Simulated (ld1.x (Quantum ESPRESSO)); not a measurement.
**Logarithmic derivatives: Au, ultrasoft**

```json
{
 "Element": "gold (Au)",
 "Generator": "ld1.x (Quantum ESPRESSO) 7.5",
 "Type": "ultrasoft",
 "Functional": "LDA (PZ)",
 "Relativity": "scalar-relativistic",
 "Frozen core": "[Kr] 4d10 4f14",
 "Valence charge": "19",
 "Reference configuration": "5s2 5p6 5d8 6s0 6p0 (charge +3)",
 "Partial waves": "5s (bound): rcut 1.40, rcutus 1.70 bohr; 6s (bound, empty): rcut 1.40, rcutus 1.70 bohr; 5p (bound): rcut 1.50, rcutus 1.75 bohr; 6p (bound, empty): rcut 1.50, rcutus 1.75 bohr; 5d (bound): rcut 1.90, rcutus 2.15 bohr; 5d channel at 0.45 Ry: rcut 1.90, rcutus 2.15 bohr",
 "Local potential": "all-electron potential smoothed inside 1.35 bohr (lloc = -1)",
 "Core correction": "a·sin(br)/r model core inside 0.80 bohr",
 "Augmentation charge": "built from norm-conserving waves at rcut, not smoothed further"
}
```

The phase is arctan(r·u′/u) with u = r·R(r), unwrapped; energies in Ry, scanned from -13 to 5 Ry. A pole is an energy at which the radial function vanishes at the test radius. The pseudo phase is shifted by a multiple of π to meet the all-electron one at the reference energy, and phase errors are pseudo minus all-electron; the curves can meet again beyond the range given. Levels narrower than the energy grid can be missing from the lists of poles.

**Question.** For each channel, where are the poles, and over which energies does the pseudopotential scatter like the atom?

**Answer.**

```json
{"channel": "s", "radius (bohr)": "2.34", "reference energy (Ry)": "-2.48", "poles, all-electron": "-10.64, 0.20", "poles, pseudo": "-10.64, 1.56", "unbroken range about the reference energy with phases within 0.05 rad": "not even at the reference energy", "phase error 1 Ry above the reference energy (rad)": "+0.456"}
{"channel": "p", "radius (bohr)": "2.34", "reference energy (Ry)": "-1.75", "poles, all-electron": "-6.98, 2.35", "poles, pseudo": "-6.98, 1.23", "unbroken range about the reference energy with phases within 0.05 rad": "not even at the reference energy", "phase error 1 Ry above the reference energy (rad)": "+1.114"}
{"channel": "d", "radius (bohr)": "2.34", "reference energy (Ry)": "-3.01", "poles, all-electron": "-2.54", "poles, pseudo": "-2.49", "unbroken range about the reference energy with phases within 0.05 rad": "-3.2 to -1.6", "phase error 1 Ry above the reference energy (rad)": "+0.035"}
```

A Bessel basis up to 400 Ry misses an occupied level by 0.84 Ry, so cutoffs and ghosts were not judged. Its overlap operator is not positive definite in a basis up to 400 Ry (lowest eigenvalue s -0.03, p -0.07), so the file is unfit for use: the generalised eigenproblem breaks down once the basis is large enough, and its test numbers describe a broken file.

Phases in the s channel:

```json
{"E (Ry)": "-13.00", "all-electron": "1.431", "pseudo": "1.431"}
{"E (Ry)": "-12.04", "all-electron": "1.422", "pseudo": "1.422"}
{"E (Ry)": "-11.08", "all-electron": "1.404", "pseudo": "1.404"}
{"E (Ry)": "-10.12", "all-electron": "-1.727", "pseudo": "-1.726"}
{"E (Ry)": "-9.16", "all-electron": "-1.746", "pseudo": "-1.745"}
{"E (Ry)": "-8.20", "all-electron": "-1.766", "pseudo": "-1.763"}
{"E (Ry)": "-7.24", "all-electron": "-1.790", "pseudo": "-1.786"}
{"E (Ry)": "-6.28", "all-electron": "-1.826", "pseudo": "-1.817"}
{"E (Ry)": "-5.32", "all-electron": "-1.885", "pseudo": "-1.864"}
{"E (Ry)": "-4.36", "all-electron": "-2.005", "pseudo": "-1.947"}
{"E (Ry)": "-3.40", "all-electron": "-2.382", "pseudo": "-2.129"}
{"E (Ry)": "-2.44", "all-electron": "-3.839", "pseudo": "-2.739"}
{"E (Ry)": "-1.48", "all-electron": "-4.476", "pseudo": "-4.018"}
{"E (Ry)": "-0.52", "all-electron": "-4.646", "pseudo": "-4.457"}
{"E (Ry)": "0.44", "all-electron": "-4.730", "pseudo": "-4.612"}
{"E (Ry)": "1.40", "all-electron": "-4.792", "pseudo": "-4.700"}
{"E (Ry)": "2.36", "all-electron": "-4.853", "pseudo": "-4.777"}
{"E (Ry)": "3.32", "all-electron": "-4.935", "pseudo": "-4.911"}
{"E (Ry)": "4.28", "all-electron": "-5.091", "pseudo": "-6.332"}
```

Time and hardware: the run behind this took 3.2 s on one thread (processor not recorded).
